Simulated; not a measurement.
Reactions of `ClB1CS1`.

Calculated with an electronic-structure code (gas phase, PBE0-D4/def2-TZVP geometries, no zero-point term in ΔE). CCSD(T)/CBS adds triple-zeta CCSD(T) − MP2 to the extrapolated MP2 energy (def2 sets, frozen cores). This one scheme is used for every species, atoms too. Functionals use def2-TZVPP. Open shells (•) are unrestricted, without spin–orbit coupling. Spin–orbit coupling would lower the free atoms: a little for B, C, Cl, S. Elements past krypton have def2 core potentials. For Ga, Te outer-core shells are correlated without core-valence functions, so the limit isn't a true one: a few kJ/mol of doubt a bond, and 10 to 20 or more in all where bonds break to atoms. Scalar relativity is left out up to krypton. One conformer a species, not always the lowest.

| reaction | CCSD(T)/CBS(def2) (kcal/mol) |
| --- | --- |
| `ClB1CS1` + H₂ → `B1CS1` + HCl | ? |
| `ClB1CS1` + `[NH2][GaH2]` → `[GaH2][NH]B1CS1` + HCl | -7.6 |
| `ClB1CS1` + H₂Te → `[TeH]B1CS1` + HCl | 2.1 |
| `ClB1CS1` + H₂O → `OB1CS1` + HCl | -6.8 |
| `ClB1CS1` → B• + C• + Cl• + 2 H• + S• | ? |
| `ClB1CS1` + H–F → `FB1CS1` + HCl | -7.6 |
| `ClB1CS1` + NH₃ → `NB1CS1` + HCl | -6.9 |

(1) Fill in the missing values. (Estimate.)

Largest T1 diagnostic: 0.016, for `B1CS1`.

## Answers

(1) The program gave: `ClB1CS1` + H₂ → `B1CS1` + HCl: +12.8 kcal/mol; `ClB1CS1` → B• + C• + Cl• + 2 H• + S•: +535.3 kcal/mol.

Wall-clock times of runs on species here (2 to 10 atoms): PBE0-D4/def2-TZVPP single point (14 runs), 0.05 to 5.5 s each on 2 to 4 threads; PBE0-D4/def2-TZVP vibrational analysis (14 runs), 0.15 s to 2.6 min each on 2 to 4 threads, plus one NVIDIA H100 GPU for one of the runs. They ran on various AMD EPYC, Arm Neoverse and Intel Xeon processors (where recorded). Some hosts and some GPUs were shared, so the times are rough. The program was a development build.
